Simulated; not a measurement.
Coulomb parameter of the 5f shell of neutral protactinium in the model configuration [Rn] 5f0.5 6d1 7s2 7p1.5, as a second difference U = [E(n + 0.5) + E(n - 0.5) - 2 E(n)] / (0.5)^2 with all orbitals relaxed. "Bare": the charge of the atom changes with n. "Screened": the 7p shell takes up the change at fixed total charge, which measures U(5f,5f) + U(7p,7p) - 2 U(5f,7p). Calculated with a radial shooting solver on a logarithmic mesh with Libxc functionals: scalar-relativistic Kohn-Sham, PBE, spin-unpolarised, spherical densities, finite nucleus; Fermi nuclear charge, rms radius 5.6995 fm.

case	configuration	E - E(n) (eV)
start	[Rn] 5f0.5 6d1 7s2 7p1.5	0.000
bare +0.5	[Rn] 5f1 6d1 7s2 7p1.5	-4.038
bare -0.5	[Rn] 6d1 7s2 7p1.5	6.666
screened +0.5	[Rn] 5f1 6d1 7s2 7p1	-3.443
screened -0.5	[Rn] 6d1 7s2 7p2	4.719

U(bare) = 10.509 eV, U(screened by 7p) = 5.104 eV, against the Slater integral F0(5f,5f) = 17.597 eV with frozen orbitals. The step up makes a negative ion, whose loosely bound charge lowers the bare value.

Time and hardware: 5 timed runs behind this took 0.17 to 0.23 s of wall time each (median 0.17 s), on one thread (processor not recorded).
